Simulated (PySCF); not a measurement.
Ge(Cl)(SH) (ClGeHS), SMILES [Cl][Ge][SH] (connectivity only; charge and spin as stated), neutral, multiplicity 1. Heavy atoms are numbered as in [Ge:1]([Cl:2])[SH:3]. Hydrogens are named by the atom that carries them.

The structure is a stationary point at PBE0-D3(BJ)/def2-TZVP. Other conformers were not sampled.

Computed with CAM-B3LYP/def2-TZVPD (PySCF).

Mulliken values depend strongly on the basis, most of all with diffuse functions as here. Atomic charges (e), one atom of each kind:

```tsv
atom	Mulliken	meta-Löwdin	IAO
Ge1	0.52	0.44	0.48
Cl2	-0.35	-0.31	-0.33
S3 (SH)	-0.34	-0.23	-0.24
H on S3	0.17	0.10	0.09
```
